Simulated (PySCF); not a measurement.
This PySCF input asks for the NMR shieldings of SMILES CC#[N+][B@-](C)(Br)CC#N, C5H8BBrN2; the geometry comes from GFN2-xTB.

```python
import basis_set_exchange as bse
import numpy as np
from pyscf import gto, dft
from pyscf.prop import nmr

atoms = """
C     2.845218    0.836970    0.203447
C     1.597641    0.201568   -0.007258
N     0.594492   -0.330270   -0.188306
B    -0.841849   -0.598210   -0.511204
C    -1.303248   -2.008645    0.121930
Br   -0.832501   -0.632940   -2.538487
C    -1.703597    0.713069    0.060565
C    -0.843157    1.805772    0.370672
N    -0.047494    2.598851    0.606165
H     3.426589    0.820939   -0.718924
H     3.398988    0.335362    0.996897
H     2.648077    1.871556    0.490706
H    -1.176788   -2.027327    1.204052
H    -0.734996   -2.841997   -0.289048
H    -2.353172   -2.207203   -0.084706
H    -2.253273    0.437599    0.963620
H    -2.427928    1.036938   -0.690032
"""
names = dict.fromkeys(["C", "N", "B", "Br", "H"], "pcSseg-1")
basis = {el: gto.basis.parse(bse.get_basis(n, elements=[el], fmt="nwchem")) for el, n in names.items()}
mol = gto.M(atom=atoms, basis=basis, charge=0, verbose=0)
mf = dft.RKS(mol, xc="PBE0")
mf.grids.level = 2
mf.grids.alignment = dft.numint.BLKSIZE   # the property module wants whole blocks of grid points
mf.conv_tol = 1e-9
mf.kernel()

calc = nmr.RKS(mf)   # GIAO
C = mf.mo_coeff
Co = C[:, mf.mo_occ > 0]
resp = mf.gen_response(singlet=True, hermi=2)
def vind(x):   # induced exchange potential for any number of trial vectors
    d = np.einsum("pi,xij,qj->xpq", C, 2 * x.reshape(-1, C.shape[1], Co.shape[1]), Co, optimize=True)
    return np.einsum("xpq,pi,qj->xij", resp(d - d.transpose(0, 2, 1)), C, Co, optimize=True).ravel()
mo1, _ = nmr.rhf.solve_mo1(calc, with_cphf=vind)
sigma = calc.kernel(mo1)
for i, s in enumerate(sigma):   # ppm
    print("%2d %-2s %9.2f" % (i, mol.atom_pure_symbol(i), np.trace(s) / 3))
```

Q: What does it print?

A: 
```
 0 C     184.04
 1 C      55.56
 2 N      41.72
 3 B     111.94
 4 C     175.34
 5 Br   2466.01
 6 C     169.22
 7 C      54.07
 8 N     -18.21
 9 H      29.11
10 H      29.27
11 H      28.07
12 H      31.82
13 H      31.31
14 H      31.29
15 H      30.04
16 H      29.67
```

These numbers come from an equivalent density-fitted implementation of the same equations, which agrees with the script to about 0.01 ppm for H and up to a few tenths of a ppm for heavy atoms, so last digits may differ.

Relativistic effects, spin–orbit coupling among them, are left out; they matter for Br and for the light atoms bonded to it.

Size and cost of the density-fitted run: 217 basis functions, 85 s wall time on 1 thread of an Arm Neoverse N1, shared host; peak memory 0.97 GiB.
